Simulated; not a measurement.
Results of a calculation; reference values are marked as such.
Excited configurations of neutral rutherfordium: one electron is placed in a higher orbital outside [Rn] 5f14 6d1 7s2. The ground configuration is [Rn] 5f14 6d2 7s2. Code: a radial shooting solver on a logarithmic mesh with Libxc functionals. Model: Dirac Kohn-Sham, PBE, spin-unpolarised, spherical densities, point nucleus; open shells fill j = l - 1/2 first. Excitation = E - E(ground); binding = E(ion) - E, where the ion is the core of charge +1; n* = 1/sqrt(2 binding) in atomic units, and the quantum defect is n - n*.

outer orbital  excitation (eV)  binding (eV)     n*  quantum defect  <r> (bohr)
6f5/2                    5.057         0.922  3.841           2.159       16.94
7p1/2                    0.895         5.085  1.636           5.364       4.224
7d3/2                    4.441         1.538  2.974           4.026       10.95
7f5/2                    5.335         0.645  4.592           2.408       28.50

The Delta-SCF ionisation energy is 5.980 eV (NIST Atomic Spectra Database: 6.02 eV, theoretical). Self-interaction in the functional shifts the binding energies and quantum defects, so they are the method's values and not measured ones. Spin polarisation and multiplet splitting are left out, so open shells lie too high by an amount that depends on their filling.

Beside tabulated values, note that spin-unpolarised runs miss the spin-polarisation part of the exchange energy of open shells.

Time and hardware: 6 timed runs behind this needed 0.32 to 0.43 s of wall time each (median 0.35 s), on one thread (processor not recorded).
